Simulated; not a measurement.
## Molecular dynamics of CH10O2Si

input.yaml

```yaml
crystal:
  periodic: [false, false, false]
  atoms:
    - { symbol: Si, position_ang: [-0.556903, -0.23484, -0.682024] }
    - { symbol: H, position_ang: [0.944774, -0.713582, 0.068197] }
    - { symbol: H, position_ang: [-0.674969, -1.642464, -1.181201] }
    - { symbol: H, position_ang: [-1.986722, 0.251662, -0.971446] }
    - { symbol: C, position_ang: [0.411429, 0.992715, -1.749848] }
    - { symbol: H, position_ang: [-0.115343, -0.192751, 1.922214] }
    - { symbol: O, position_ang: [-0.951201, 0.081739, 1.080033] }
    - { symbol: H, position_ang: [1.174796, -0.699387, 1.223342] }
    - { symbol: O, position_ang: [0.944912, -0.578018, 2.297161] }
    - { symbol: H, position_ang: [1.405988, 0.611493, -2.027621] }
    - { symbol: H, position_ang: [0.559591, 1.926381, -1.179077] }
    - { symbol: H, position_ang: [-0.158284, 1.249176, -2.658127] }
    - { symbol: H, position_ang: [-1.84025, 0.4322, 1.230005] }
    - { symbol: H, position_ang: [0.842286, -1.484521, 2.628492] }
magnetization:
  spin_polarized: true
basis:
  gaussian: { orbitals: def2-SVP }
hamiltonian:
  xc: b3lyp
  dispersion: d4
md:
  timestep: 0.5
  n_steps: 200
  ensemble: nve
  temperature: 100.0
  initial_velocities: maxwell_boltzmann
  seed: 11245
```

Command:

```bash
$ dft run input.yaml --threads 4 --pin off --max-ram 5120MiB --backend cpu --events-out ev --progress --plain --runs-dir out
```

It starts at the highest image of a converged band. Of that band: Neighbouring images differ by up to 1.6 eV, so the band resolves the path poorly. A vibrational analysis at the climbing image gives one clearly imaginary mode, 1185i cm⁻¹: a first-order saddle point.

Output, in part (step lines, the closing report, with atoms numbered from 0):

```
md step     0: t =     0.00 fs  T =   100.0 K  F+E_penalty+E_count = -13165.20703940 eV  E_kin = 0.155112 eV  conserved = -13165.05192740 eV  (28 SCF iters)
md step     1: t =     0.50 fs  T =    98.2 K  F+E_penalty+E_count = -13165.20415253 eV  E_kin = 0.152265 eV  conserved = -13165.05188795 eV  (27 SCF iters)
md step     2: t =     1.00 fs  T =    93.2 K  F+E_penalty+E_count = -13165.19637300 eV  E_kin = 0.144602 eV  conserved = -13165.05177107 eV  (25 SCF iters)
md step     3: t =     1.50 fs  T =    86.3 K  F+E_penalty+E_count = -13165.18554911 eV  E_kin = 0.133930 eV  conserved = -13165.05161908 eV  (25 SCF iters)
md step     4: t =     2.00 fs  T =    79.0 K  F+E_penalty+E_count = -13165.17407345 eV  E_kin = 0.122588 eV  conserved = -13165.05148575 eV  (24 SCF iters)
md step     5: t =     2.50 fs  T =    72.6 K  F+E_penalty+E_count = -13165.16404090 eV  E_kin = 0.112625 eV  conserved = -13165.05141610 eV  (24 SCF iters)
md step     6: t =     3.00 fs  T =    67.8 K  F+E_penalty+E_count = -13165.15655165 eV  E_kin = 0.105124 eV  conserved = -13165.05142732 eV  (24 SCF iters)
md step     7: t =     3.50 fs  T =    64.4 K  F+E_penalty+E_count = -13165.15144452 eV  E_kin = 0.099943 eV  conserved = -13165.05150167 eV  (24 SCF iters)
[... lines left out ...]
Total energy: -13166.29059370 eV, -483.8522548863 hartree
Atom 0 at    -1.126213    -0.068277    -0.979472 Å, force    -0.089071    -1.254734     0.677773 eV/Å
Atom 1 at     6.861972    -3.321641    -2.352302 Å, force     0.097353    -0.038431     1.435715 eV/Å
Atom 2 at    -1.046521    -1.566058    -1.187681 Å, force    -0.022935     0.440244     0.115427 eV/Å
Atom 3 at    -2.247403     0.442625    -1.831365 Å, force    -0.081680     0.068410     0.280166 eV/Å
Atom 4 at     0.422505     0.867566    -1.343542 Å, force     0.180085     0.471761     0.892684 eV/Å
Atom 5 at     0.652289    -0.057312     2.872981 Å, force     0.007949    -0.052290    -0.076755 eV/Å
Atom 6 at    -1.312091     0.126807     0.730576 Å, force    -0.175390    -0.180444    -1.265710 eV/Å
Atom 7 at     6.916337    -3.342881    -1.546508 Å, force    -0.097619     0.038609    -1.435720 eV/Å
Atom 8 at     1.474828    -0.531455     3.063403 Å, force     0.177694     1.138568     0.023880 eV/Å
Atom 9 at     1.047922     0.716893    -0.437645 Å, force    -0.034225     0.162600    -0.220466 eV/Å
Atom 10 at     0.049264     1.907271    -1.333270 Å, force     0.424977     0.212902    -0.048077 eV/Å
Atom 11 at     1.063401     0.725284    -2.207439 Å, force    -0.046476    -0.218768    -0.572783 eV/Å
Atom 12 at    -1.311480     1.067561     0.929033 Å, force    -0.059907     0.290993     0.309752 eV/Å
Atom 13 at     1.213515    -1.437474     2.979865 Å, force    -0.280753    -1.079420    -0.115887 eV/Å
Dipole moment:    -0.253197     0.219596    -0.279168 e Å
```

The steps, from the saved trajectory:

```
time (fs)  T (K)  potential energy less start (eV)  conserved less start (meV/atom)
      0.0    100                             0.000                             0.00
      3.0     68                             0.050                             0.04
      6.0     47                             0.082                             0.03
      9.0     53                             0.073                             0.03
     12.0    102                            -0.002                             0.04
     15.0    226                            -0.195                             0.00
     18.0    349                            -0.385                             0.04
     21.0    567                            -0.725                            -0.08
     24.0    642                            -0.840                             0.01
     27.0    671                            -0.884                             0.06
     30.0    747                            -1.004                            -0.05
     33.0    831                            -1.136                            -0.06
     36.0    888                            -1.221                             0.06
     39.0    966                            -1.343                             0.02
     42.0   1023                            -1.433                            -0.08
     45.0   1022                            -1.431                            -0.02
     48.0    993                            -1.386                            -0.03
     51.0    928                            -1.283                             0.04
     54.0    878                            -1.205                             0.07
     57.0    892                            -1.229                            -0.06
     60.0    925                            -1.282                            -0.10
     63.0    905                            -1.247                             0.06
     66.0    911                            -1.256                             0.06
     69.0    916                            -1.266                            -0.04
     72.0    867                            -1.191                            -0.03
     75.0    840                            -1.149                            -0.05
     78.0    816                            -1.110                             0.00
     81.0    807                            -1.097                             0.05
     84.0    811                            -1.103                             0.00
     87.0    824                            -1.125                            -0.10
     90.0    803                            -1.091                            -0.04
     93.0    765                            -1.031                             0.06
     96.0    791                            -1.072                            -0.02
     99.0    799                            -1.085                            -0.03
```

The run went to its last step. The conserved energy stayed within 0.14 meV per atom of its start (net change -0.00043 meV per atom), so the integration is sound. The kinetic energy rose, since the run started high on the potential surface and went downhill. It ends in pieces (CH6OSi + H2 + H2O), so much of that is their flight and rotation, not heat. A run of 0.1 ps of so small a system gives no equilibrium averages. The orbitals stay closed-shell, which can raise the energy where a bond breaks towards radicals; this wasn't checked here.

Between its relaxed ends the band would form Si1–O7, H2–H8, H6–O9 and break Si1–H2, H6–O7, H8–O9. These pairs go: Si1–O7 1.83 → 1.73 Å, H2–H8 1.18 → 0.81 Å, H6–O9 1.19 → 0.97 Å, Si1–H2 1.75 → 8.73 Å, H6–O7 1.22 → 2.91 Å, H8–O9 1.10 → 7.67 Å. In the last frame they stand as after the step (other bonds may differ from the relaxed reactants and products). It ends as CH6OSi + H2 + H2O. Pairs count as bonded within 1.25 times the sum of covalent radii (0.12 Å more for H–H).

Last frame:

```xyz
14
Properties=species:S:1:pos:R:3
Si -1.126 -0.068 -0.980
H 6.862 -3.322 -2.352
H -1.046 -1.566 -1.188
H -2.247 0.443 -1.831
C 0.422 0.868 -1.343
H 0.652 -0.057 2.873
O -1.312 0.127 0.731
H 6.916 -3.343 -1.546
O 1.475 -0.531 3.063
H 1.048 0.717 -0.438
H 0.049 1.907 -1.333
H 1.063 0.725 -2.207
H -1.312 1.068 0.929
H 1.214 -1.438 2.980
```

The run took 11 min on 4 threads of Arm Neoverse N1, on a shared host, peak memory 0.32 GiB.
